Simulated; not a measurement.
Values are calculated unless marked as measured or tabulated.
Species: Am85+. Configuration: [Ne].

Level of theory: Dirac Kohn-Sham, LB94 model potential, spin-unpolarised, spherical densities, finite nucleus; Fermi nuclear charge, rms radius 5.9048 fm (a radial shooting solver on a logarithmic mesh with Libxc functionals).

Energy parts (eV):
| part | energy |
|---|---|
| kinetic | 708472.78 |
| electron-nucleus | -1267460.49 |
| Hartree | 30970.41 |
(The LB94 potential has no energy functional, so no total or exchange-correlation energy is given.)

Orbitals (lengths in bohr, moments of r in powers of bohr; r(90%) holds 90 % of the orbital's charge):
orbital  occ.  eigenvalue (eV)      <r^2>  r(90%)  small-component weight
1s1/2       2        -134650.1  0.0002379  0.0241                1.38e-01
2s1/2       2        -32403.57   0.003400  0.0840                3.33e-02
2p1/2       2        -31763.10   0.002309  0.0723                3.35e-02
2p3/2       4        -27098.66   0.003401  0.0858                2.82e-02

The highest occupied level is 2p3/2 at -27099 eV. The density falls to 0.001 e/bohr^3 at r = 0.25 bohr.

The run behind this needed 0.02 s (wall time) on one thread (processor not recorded).
